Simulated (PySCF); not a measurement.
PySCF input for C2H6BF2N, SMILES CN(C)B(F)F, PBE/def2-TZVP. The structure is a stationary point at B3LYP-D3(BJ)/def2-SVP. One conformer was computed; it need not be the lowest.

```python
import numpy as np
from pyscf import gto, scf, dft, lo
from pyscf.data import radii
from pyscf.prop.polarizability import rks as pol

mol = gto.M(
    atom='''
    B    -0.00000000   -0.00000000    0.78472135
    F    -0.00000000    1.13968988    1.48139585
    F     0.00000000   -1.13968988    1.48139585
    N    -0.00000000    0.00000000   -0.61404027
    C     0.00000000    1.22497715   -1.38997067
    C    -0.00000000   -1.22497715   -1.38997067
    H     0.89138308    1.28453860   -2.04139480
    H    -0.89138308    1.28453860   -2.04139480
    H     0.00000000    2.09589690   -0.72261143
    H    -0.89138308   -1.28453860   -2.04139480
    H     0.89138308   -1.28453860   -2.04139480
    H    -0.00000000   -2.09589690   -0.72261144
    ''',
    basis='def2-TZVP',
    charge=0,
    spin=0,
    symmetry=True,
    max_memory=1600,
    verbose=4,
)
mf = dft.RKS(mol, xc='pbe').density_fit(auxbasis='def2-universal-jkfit')
mf.grids.level = 3
mf.conv_tol = 1e-10
mf.max_cycle = 100
mf.kernel()
mf.analyze()

# [left out here: the lines that compute and print the populations, bond orders and multipoles]
```

Output:

```
[...]
MO #181 (B1 #34), energy= 4.64596963428839 occ= 0
MO #182 (A2 #27), energy= 4.78939805066975 occ= 0
MO #183 (B1 #35), energy= 4.79214869039117 occ= 0
MO #184 (A1 #67), energy= 4.8230097086738 occ= 0
MO #185 (B1 #36), energy= 4.93921275748674 occ= 0
MO #186 (A2 #28), energy= 5.04074839944774 occ= 0
MO #187 (A1 #68), energy= 5.08925581244293 occ= 0
MO #188 (B2 #56), energy= 5.12046538266215 occ= 0
MO #189 (A1 #69), energy= 5.41195153286383 occ= 0
MO #190 (B2 #57), energy= 5.48720514450973 occ= 0
MO #191 (A1 #70), energy= 5.53066179308729 occ= 0
MO #192 (B2 #58), energy= 5.57212617196119 occ= 0
MO #193 (A2 #29), energy= 6.72000387564223 occ= 0
MO #194 (B2 #59), energy= 6.72784783183029 occ= 0
MO #195 (B1 #37), energy= 6.74332878276706 occ= 0
MO #196 (A1 #71), energy= 6.74615168330695 occ= 0
MO #197 (A2 #30), energy= 6.78269178319986 occ= 0
MO #198 (B2 #60), energy= 6.86052156108735 occ= 0
MO #199 (B1 #38), energy= 6.87620774930787 occ= 0
MO #200 (A1 #72), energy= 6.91574312800239 occ= 0
MO #201 (A1 #73), energy= 6.98180353502647 occ= 0
MO #202 (B1 #39), energy= 6.98396064443658 occ= 0
MO #203 (A2 #31), energy= 7.05474256836344 occ= 0
MO #204 (B2 #61), energy= 7.11860028891405 occ= 0
MO #205 (A1 #74), energy= 7.20926255048326 occ= 0
MO #206 (B2 #62), energy= 7.46992864394969 occ= 0
MO #207 (A2 #32), energy= 8.16423742531703 occ= 0
MO #208 (A1 #75), energy= 8.28682695165698 occ= 0
MO #209 (B1 #40), energy= 8.28718885925881 occ= 0
MO #210 (B2 #63), energy= 8.29640444028008 occ= 0
MO #211 (B1 #41), energy= 8.57608240277048 occ= 0
MO #212 (A2 #33), energy= 8.66014111240984 occ= 0
MO #213 (B2 #64), energy= 8.74958057750133 occ= 0
MO #214 (A1 #76), energy= 8.75741655149858 occ= 0
MO #215 (A1 #77), energy= 8.78448546985359 occ= 0
MO #216 (B2 #65), energy= 9.09478385221734 occ= 0
MO #217 (A1 #78), energy= 15.856769397842 occ= 0
MO #218 (A1 #79), energy= 22.0928677217837 occ= 0
MO #219 (B2 #66), energy= 22.1404265023633 occ= 0
MO #220 (A1 #80), energy= 32.2752237873488 occ= 0
MO #221 (B2 #67), energy= 56.578839519267 occ= 0
MO #222 (A1 #81), energy= 56.8023161610543 occ= 0
 ** Mulliken pop on meta-lowdin orthogonal AOs  **
 ** Mulliken pop  **
pop of  0 B 1s            1.99951
pop of  0 B 2s            0.59808
pop of  0 B 3s            0.00970
pop of  0 B 4s            0.00049
pop of  0 B 5s            0.00101
pop of  0 B 2px           0.58603
pop of  0 B 2py           0.51797
pop of  0 B 2pz           0.66316
pop of  0 B 3px           0.00404
pop of  0 B 3py           0.02120
pop of  0 B 3pz           0.01881
pop of  0 B 4px           0.00026
pop of  0 B 4py           0.00271
pop of  0 B 4pz           0.00175
pop of  0 B 3dxy          0.00457
pop of  0 B 3dyz          0.00152
pop of  0 B 3dz^2         0.00315
pop of  0 B 3dxz          0.00727
pop of  0 B 3dx2-y2       0.00179
pop of  0 B 4dxy          0.00027
pop of  0 B 4dyz          0.00148
pop of  0 B 4dz^2         0.00070
pop of  0 B 4dxz          0.00039
pop of  0 B 4dx2-y2       0.00024
pop of  0 B 4f-3          0.00069
pop of  0 B 4f-2          0.00010
pop of  0 B 4f-1          0.00048
pop of  0 B 4f+0          0.00056
pop of  0 B 4f+1          0.00018
pop of  0 B 4f+2          0.00059
pop of  0 B 4f+3          0.00053
pop of  1 F 1s            1.99995
pop of  1 F 2s            1.77401
pop of  1 F 3s            0.00306
pop of  1 F 4s            0.00081
pop of  1 F 5s            0.00003
pop of  1 F 2px           1.86039
pop of  1 F 2py           1.78083
pop of  1 F 2pz           1.86306
pop of  1 F 3px           0.00161
pop of  1 F 3py           0.00095
pop of  1 F 3pz           0.00203
pop of  1 F 4px           0.00014
pop of  1 F 4py           0.00033
pop of  1 F 4pz           0.00015
pop of  1 F 3dxy          0.00106
pop of  1 F 3dyz          0.00315
pop of  1 F 3dz^2         0.00084
pop of  1 F 3dxz          0.00048
pop of  1 F 3dx2-y2       0.00208
pop of  1 F 4dxy          0.00011
pop of  1 F 4dyz          0.00051
pop of  1 F 4dz^2         0.00008
pop of  1 F 4dxz          0.00005
pop of  1 F 4dx2-y2       0.00033
pop of  1 F 4f-3          0.00007
pop of  1 F 4f-2          0.00004
pop of  1 F 4f-1          0.00006
pop of  1 F 4f+0          0.00006
pop of  1 F 4f+1          0.00000
pop of  1 F 4f+2          0.00015
pop of  1 F 4f+3          0.00003
pop of  2 F 1s            1.99995
pop of  2 F 2s            1.77401
pop of  2 F 3s            0.00306
pop of  2 F 4s            0.00081
pop of  2 F 5s            0.00003
pop of  2 F 2px           1.86039
pop of  2 F 2py           1.78083
pop of  2 F 2pz           1.86306
pop of  2 F 3px           0.00161
pop of  2 F 3py           0.00095
pop of  2 F 3pz           0.00203
pop of  2 F 4px           0.00014
pop of  2 F 4py           0.00033
pop of  2 F 4pz           0.00015
pop of  2 F 3dxy          0.00106
pop of  2 F 3dyz          0.00315
pop of  2 F 3dz^2         0.00084
pop of  2 F 3dxz          0.00048
pop of  2 F 3dx2-y2       0.00208
pop of  2 F 4dxy          0.00011
pop of  2 F 4dyz          0.00051
pop of  2 F 4dz^2         0.00008
pop of  2 F 4dxz          0.00005
pop of  2 F 4dx2-y2       0.00033
pop of  2 F 4f-3          0.00007
pop of  2 F 4f-2          0.00004
pop of  2 F 4f-1          0.00006
pop of  2 F 4f+0          0.00006
pop of  2 F 4f+1          0.00000
pop of  2 F 4f+2          0.00015
pop of  2 F 4f+3          0.00003
pop of  3 N 1s            1.99989
pop of  3 N 2s            1.19389
pop of  3 N 3s            0.00215
pop of  3 N 4s            0.00054
pop of  3 N 5s            0.00002
pop of  3 N 2px           1.58967
pop of  3 N 2py           1.12097
pop of  3 N 2pz           1.25579
pop of  3 N 3px           0.00769
pop of  3 N 3py           0.00209
pop of  3 N 3pz           0.00124
pop of  3 N 4px           0.00017
pop of  3 N 4py           0.00030
pop of  3 N 4pz           0.00030
pop of  3 N 3dxy          0.00021
pop of  3 N 3dyz          0.00074
pop of  3 N 3dz^2         0.00137
pop of  3 N 3dxz          0.00052
pop of  3 N 3dx2-y2       0.00163
pop of  3 N 4dxy          0.00011
pop of  3 N 4dyz          0.00019
pop of  3 N 4dz^2         0.00026
pop of  3 N 4dxz          0.00005
pop of  3 N 4dx2-y2       0.00019
pop of  3 N 4f-3          0.00025
pop of  3 N 4f-2          0.00001
pop of  3 N 4f-1          0.00008
pop of  3 N 4f+0          0.00081
pop of  3 N 4f+1          0.00022
pop of  3 N 4f+2          0.00036
pop of  3 N 4f+3          0.00017
pop of  4 C 1s            1.99985
pop of  4 C 2s            1.02902
pop of  4 C 3s            0.00238
pop of  4 C 4s            0.00088
pop of  4 C 5s            0.00004
pop of  4 C 2px           1.14108
pop of  4 C 2py           0.97386
pop of  4 C 2pz           1.07829
pop of  4 C 3px           0.00251
pop of  4 C 3py           0.00361
pop of  4 C 3pz           0.00305
pop of  4 C 4px           0.00033
pop of  4 C 4py           0.00048
pop of  4 C 4pz           0.00041
pop of  4 C 3dxy          0.00160
pop of  4 C 3dyz          0.00151
pop of  4 C 3dz^2         0.00026
pop of  4 C 3dxz          0.00170
pop of  4 C 3dx2-y2       0.00145
pop of  4 C 4dxy          0.00003
pop of  4 C 4dyz          0.00022
pop of  4 C 4dz^2         0.00015
pop of  4 C 4dxz          0.00013
pop of  4 C 4dx2-y2       0.00022
pop of  4 C 4f-3          0.00005
pop of  4 C 4f-2          0.00002
pop of  4 C 4f-1          0.00004
pop of  4 C 4f+0          0.00004
pop of  4 C 4f+1          0.00005
pop of  4 C 4f+2          0.00174
pop of  4 C 4f+3          0.00004
pop of  5 C 1s            1.99985
pop of  5 C 2s            1.02902
pop of  5 C 3s            0.00238
pop of  5 C 4s            0.00088
pop of  5 C 5s            0.00004
pop of  5 C 2px           1.14108
pop of  5 C 2py           0.97386
pop of  5 C 2pz           1.07829
pop of  5 C 3px           0.00251
pop of  5 C 3py           0.00361
pop of  5 C 3pz           0.00305
pop of  5 C 4px           0.00033
pop of  5 C 4py           0.00048
pop of  5 C 4pz           0.00041
pop of  5 C 3dxy          0.00160
pop of  5 C 3dyz          0.00151
pop of  5 C 3dz^2         0.00026
pop of  5 C 3dxz          0.00170
pop of  5 C 3dx2-y2       0.00145
pop of  5 C 4dxy          0.00003
pop of  5 C 4dyz          0.00022
pop of  5 C 4dz^2         0.00015
pop of  5 C 4dxz          0.00013
pop of  5 C 4dx2-y2       0.00022
pop of  5 C 4f-3          0.00005
pop of  5 C 4f-2          0.00002
pop of  5 C 4f-1          0.00004
pop of  5 C 4f+0          0.00004
pop of  5 C 4f+1          0.00005
pop of  5 C 4f+2          0.00174
pop of  5 C 4f+3          0.00004
pop of  6 H 1s            0.88235
pop of  6 H 2s            0.00374
pop of  6 H 3s            0.00259
pop of  6 H 2px           0.00046
pop of  6 H 2py           0.00013
pop of  6 H 2pz           0.00025
pop of  7 H 1s            0.88235
pop of  7 H 2s            0.00374
pop of  7 H 3s            0.00259
pop of  7 H 2px           0.00046
pop of  7 H 2py           0.00013
pop of  7 H 2pz           0.00025
pop of  8 H 1s            0.85573
pop of  8 H 2s            0.00462
pop of  8 H 3s            0.00277
pop of  8 H 2px           0.00007
pop of  8 H 2py           0.00050
pop of  8 H 2pz           0.00026
pop of  9 H 1s            0.88235
pop of  9 H 2s            0.00374
pop of  9 H 3s            0.00259
pop of  9 H 2px           0.00046
pop of  9 H 2py           0.00013
pop of  9 H 2pz           0.00025
pop of  10 H 1s           0.88235
pop of  10 H 2s           0.00374
pop of  10 H 3s           0.00259
pop of  10 H 2px          0.00046
pop of  10 H 2py          0.00013
pop of  10 H 2pz          0.00025
pop of  11 H 1s           0.85573
pop of  11 H 2s           0.00462
pop of  11 H 3s           0.00277
pop of  11 H 2px          0.00007
pop of  11 H 2py          0.00050
pop of  11 H 2pz          0.00026
 [note: PySCF takes these on meta-Lowdin orbitals]
 ** Mulliken atomic charges  **
charge of    0B =      0.55078
charge of    1F =     -0.29645
charge of    2F =     -0.29645
charge of    3N =     -0.18187
charge of    4C =     -0.24503
charge of    5C =     -0.24503
charge of    6H =      0.11048
charge of    7H =      0.11048
charge of    8H =      0.13606
charge of    9H =      0.11048
charge of   10H =      0.11048
charge of   11H =      0.13606
Dipole moment(X, Y, Z, Debye):  0.00000,  0.00000, -2.57761
Mulliken charges [ 0.3344 -0.2373 -0.2373 -0.0225 -0.305  -0.305   0.1186  0.1186  0.1491
  0.1186  0.1186  0.1491] spin [0. 0. 0. 0. 0. 0. 0. 0. 0. 0. 0. 0.]
lowdin charges [-1.0557  0.3325  0.3325  0.2124 -0.2809 -0.2809  0.1173  0.1173  0.1355
  0.1173  0.1173  0.1355] spin [0. 0. 0. 0. 0. 0. 0. 0. 0. 0. 0. 0.]
meta_lowdin charges [ 0.5508 -0.2964 -0.2964 -0.1819 -0.245  -0.245   0.1105  0.1105  0.1361
  0.1105  0.1105  0.1361] spin [0. 0. 0. 0. 0. 0. 0. 0. 0. 0. 0. 0.]
IAO charges [ 0.6578 -0.3224 -0.3224 -0.2673 -0.3152 -0.3152  0.1385  0.1385  0.1654
  0.1385  0.1385  0.1654] spin [0. 0. 0. 0. 0. 0. 0. 0. 0. 0. 0. 0.]
bond order B1-F2: Mayer 1.190, Wiberg (Lowdin) 2.046
bond order B1-F3: Mayer 1.190, Wiberg (Lowdin) 2.046
bond order B1-N4: Mayer 1.366, Wiberg (Lowdin) 1.595
bond order B1-C5: Mayer 0.037, Wiberg (Lowdin) 0.242
bond order N4-C5: Mayer 0.946, Wiberg (Lowdin) 1.248
bond order B1-C6: Mayer 0.037, Wiberg (Lowdin) 0.242
bond order N4-C6: Mayer 0.946, Wiberg (Lowdin) 1.248
bond order C5-C6: Mayer 0.009, Wiberg (Lowdin) 0.168
bond order C5-H7: Mayer 0.959, Wiberg (Lowdin) 0.914
bond order C5-H8: Mayer 0.959, Wiberg (Lowdin) 0.914
bond order C5-H9: Mayer 0.965, Wiberg (Lowdin) 0.897
bond order C6-H10: Mayer 0.959, Wiberg (Lowdin) 0.914
bond order C6-H11: Mayer 0.959, Wiberg (Lowdin) 0.914
bond order C6-H12: Mayer 0.965, Wiberg (Lowdin) 0.897
dipole / D [-0.      0.     -2.5776] traceless quadrupole (Buckingham) / D A [[ 1.5311  0.      0.    ]
 [ 0.      0.2258 -0.    ]
 [ 0.     -0.     -1.757 ]]
ESP charges [ 0.4645 -0.2542 -0.2542  0.1066 -0.5147 -0.5147  0.1577  0.1577  0.168
  0.1577  0.1577  0.168 ]
Isotropic polarizability 48.7178053418
Polarizability anisotropy 14.6104160158
```

The calculation finished and met its thresholds.
